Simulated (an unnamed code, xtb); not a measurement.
## Isomers of C6H8N2 in order of energy

10 gas-phase structures of C6H8N2, from a drawn sample of its isomers (lower ones may exist). Each was relaxed with GFN2-xTB; where two conformers were screened, the lower at r2SCAN-D4/def2-SVP is listed:

A. `C=C(/C=C/C#N)CN`, a singlet
B. `N#CCCCCC#N`, a singlet
C. `C1=NC(C2CC2)=NC1`, a singlet
D. `C=CCc1cnc[nH]1`, a singlet
E. `N#C[C@@H]1C=NCCC1`, a singlet
F. `[H]/N=C/[C@]1(C#N)C[C@H]1C`, a singlet
G. `NNc1ccccc1`, a singlet
H. `N#CC1=NCCCC1`, a singlet
I. `C=Cc1nccn1C`, a singlet
J. `[H]/N=C\[C@]1(C#N)C[C@H]1C`, a singlet

Task: Estimate their order in r2SCAN-D4/def2-SVP energy at these geometries, lowest first.

Result: Calculated order at r2SCAN-D4/def2-SVP: I (0.0), D (1.8), G (4.1), H (8.6), B (9.9), E (11.9), C (24.7), F (26.2), A (28.5), J (29.8) kcal/mol. CCSD(T)/def2-SVP + ΔMP2/def2-TZVPP after further relaxation puts B lowest instead.

Energies above the lowest of each column, in kcal/mol; the last columns are at B3LYP-D3(BJ)/def2-SVP geometries and were run for some of them only (a dash: not run or not comparable):

| structure | GFN2-xTB | HF/STO-3G | r2SCAN-D4/def2-SVP | B3LYP-D3(BJ)/def2-SVP | CCSD(T)/def2-SVP + ΔMP2/def2-TZVPP |
| --- | --- | --- | --- | --- | --- |
| I | 0.0 | 28.3 | 0.0 | 0.0 | 8.3 |
| D | 7.3 | 32.3 | 1.8 | 1.2 | 7.3 |
| G | 22.7 | 34.7 | 4.1 | 3.4 | 14.6 |
| H | 18.4 | 0.0 | 8.6 | 5.9 | 7.5 |
| B | 35.3 | 3.5 | 9.9 | 4.1 | 0.0 |
| E | 19.2 | 4.3 | 11.9 | 8.6 | 8.7 |
| C | 21.2 | 36.2 | 24.7 | – | – |
| F | 44.8 | 46.1 | 26.2 | – | – |
| A | 56.6 | 59.6 | 28.5 | – | – |
| J | 45.4 | 47.9 | 29.8 | – | – |

CCSD(T)/def2-SVP + ΔMP2/def2-TZVPP puts B lowest of those it was run on; GFN2-xTB picks I, HF/STO-3G picks H, r2SCAN-D4/def2-SVP picks I, B3LYP-D3(BJ)/def2-SVP picks I. CCSD(T)/def2-SVP + ΔMP2/def2-TZVPP orders those it was run on as B (0.0), D (7.3), H (7.5), I (8.3), E (8.7), G (14.6) kcal/mol. Less than 1 kcal/mol parts D and H; H and I; I and E, so the order within those pairs means little. Some further structures that were screened fall inside this span and aren't listed. Flexible structures stand in one conformer each, not always the lowest. Frequencies (GFN2-xTB) were run for B, D, E, G, H, I alone. The ΔMP2 step shifts differences by up to 5.0 kcal/mol, which makes them less sure. ΔMP2 is the change of the MP2 energy from the smaller to the larger basis.

Over these structures GFN2-xTB departs from r2SCAN-D4/def2-SVP by 8.7 kcal/mol on average once a common shift is removed. The r2SCAN-D4/def2-SVP energy: about 2.2 s on a shared host (unnamed code, xtb 6.7.1).

Hardware for the timed runs behind this: 4 threads of Arm Neoverse V1. The machines were shared, and the unnamed code was a development build.
